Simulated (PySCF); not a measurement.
Estimate the missing entries of this data sheet.

Species: C₅H₈O₄.
InChI=1S/C5H8O4/c1-3-9-5(7)4(6)8-2/h3H2,1-2H3

Conformer (atom-mapped SMILES and torsion angles): `[CH3:1][CH2:2][O:3][C:4](=[O:5])[C:6](=[O:7])[O:8][CH3:9]`: C1–C2–O3–C4 83°, C2–O3–C4–O5 1°, O3–C4–C6–O7 -8°, C4–C6–O8–C9 180°.

```tsv
property	level	value
point group of the GFN2-xTB geometry	GFN2-xTB	C1
rotational constants A, B, C of the GFN2-xTB geometry	GFN2-xTB	?
dipole moment	PBE0/def2-SVPD	0.58 D
HOMO energy	PBE0/def2-SVPD	-7.97 eV
LUMO energy	PBE0/def2-SVPD	-1.71 eV
lowest singlet excitation	TDDFT PBE0/def2-SVPD	?
strongest line among the 6 lowest singlet transitions	TDDFT PBE0/def2-SVPD	?
lowest triplet excitation (Tamm–Dancoff)	TDA PBE0/def2-SVPD	3.74 eV
static isotropic polarisability	PBE0/def2-SVPD	75.1 au
electronic spatial extent ⟨r²⟩ about the centre of nuclear charge	PBE0/def2-SVPD	1519 bohr²
13C chemical shifts (computed TMS as zero) by class	GIAO PBE0/pcSseg-1	164.7 (1 C), 163.6 (1 C), 64.9 (1 C), 54.9 (1 C), 16.1 (1 C) ppm
1H chemical shifts (computed TMS as zero) by class	GIAO PBE0/pcSseg-1	4.56 (2 H), 4.04 (3 H), 1.34 (3 H) ppm
isotropic shieldings of nuclei other than C and H, by class	GIAO PBE0/pcSseg-1	-103 (1 O), -95 (1 O), 116 (1 O), 142 (1 O) ppm
```

Electronic properties: PySCF, gas phase, density fitting. NMR classes are plain means over equivalent atoms (diastereotopic ones count apart unless rotation or inversion swaps them), as if these changed places fast; in this geometry the members of some classes differ.

Problem. What are the rotational constants A, B, C of the GFN2-xTB geometry?

Solution. 4.248, 0.855, 0.768 GHz.

Problem. What is the lowest singlet excitation?

Solution. 4.27 eV (290 nm, f = 0.000).

Problem. The strongest line among the 6 lowest singlet transitions?

Solution. S4 at 6.71 eV (185 nm, f = 0.129).

With B = h/(8π²I), that is 505.379 GHz u Å² over I, the principal moments of inertia are 119.0, 591.2 and 657.8 u Å² (most abundant isotopes); the inertial defect Ic − Ia − Ib is -52.4 u Å² (zero for a rigid planar frame, negative otherwise). The rotational constants make it an asymmetric top with κ = (2B − A − C)/(A − C) = -0.95, nearer the prolate limit (−1). The polarisability is 11.13 Å³ as a volume (1 au = 0.148185 Å³), or 1.07 au for each of the 70 electrons. The dipole equals about 1.9 × 10⁻³⁰ C·m (1 D = 3.33564 × 10⁻³⁰ C·m). The principal polarisabilities are 58.5, 72.2 and 94.7 au; their mean is the isotropic value.

For the TDDFT job (PBE0/def2-SVPD), rough CPU time on one thread of a shared machine: about 2.1 min.

One conformer stands for the species.

Wall-clock times with 17 atoms in the input: PBE0/pcSseg-1 NMR shielding, 93 s; TDDFT PBE0/def2-SVPD, 2.3 min. They ran on one thread (processor not recorded). The times give a sense of scale, and aren't a controlled comparison.
